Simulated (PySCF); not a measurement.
Mapped SMILES: `[O:1]=[CH:2][c:3]1[cH:4][cH:5][s:6][cH:7]1` (H(Xn): hydrogen on atom n).

Geometry: PBE0-D3(BJ)/def2-SVP; GIAO shifts from PySCF 2.14, gas phase, non-relativistic, averaged over equivalent atoms.

At PBE0/6-31G* (110 basis functions, 9.8 s wall time on 1 thread of an x86-64 server CPU, shared host):
```tsv
atoms	δ (ppm)
O1	580.2
C2	172.1
C3	133.9
C7	129.6
C5	123.2
C4	121.6
S6	224.9
H(C2)	9.90
H(C7)	8.05
H(C4)	7.24
H(C5)	6.96
```

Scale: 17O (σ = 324.18 ppm) vs H2O; 13C (σ = 194.14 ppm), 1H (σ = 31.96 ppm) vs TMS; CS2 for 33S (σ = 545.91 ppm) (reference shieldings calculated alike).

What do these become at PBE0/pcSseg-2?

## Answers


```json
{"atoms": "O1", "δ at PBE0/pcSseg-2": "637.0", "change": "+56.8"}
{"atoms": "C2", "δ at PBE0/pcSseg-2": "191.2", "change": "+19.1"}
{"atoms": "C3", "δ at PBE0/pcSseg-2": "152.4", "change": "+18.5"}
{"atoms": "C7", "δ at PBE0/pcSseg-2": "144.2", "change": "+14.6"}
{"atoms": "C5", "δ at PBE0/pcSseg-2": "137.6", "change": "+14.4"}
{"atoms": "C4", "δ at PBE0/pcSseg-2": "138.1", "change": "+16.5"}
{"atoms": "S6", "δ at PBE0/pcSseg-2": "267.1", "change": "+42.2"}
{"atoms": "H(C2)", "δ at PBE0/pcSseg-2": "10.21", "change": "+0.31"}
{"atoms": "H(C7)", "δ at PBE0/pcSseg-2": "8.51", "change": "+0.46"}
{"atoms": "H(C4)", "δ at PBE0/pcSseg-2": "7.66", "change": "+0.42"}
{"atoms": "H(C5)", "δ at PBE0/pcSseg-2": "7.42", "change": "+0.46"}
```

References, each an isolated molecule treated in the same way: H2O for 17O (σ = 328.15 ppm); 13C (σ = 184.13 ppm), 1H (σ = 31.25 ppm) vs TMS; 33S (σ = 502.94 ppm) vs CS2.

The largest change is at O1 (aldehyde oxygen). Cost: 315 basis functions, 47 s wall time on 1 thread of an Arm Neoverse V2, shared host. The order of the carbon signals changes between the two levels.

Unscaled 17O shifts of doubly bonded oxygen tend to come out too high, by tens of ppm or more. Experimental scales use liquid or dissolved standards, which lie at an offset from isolated H2O (liquid H2O: subtract about 36 ppm).
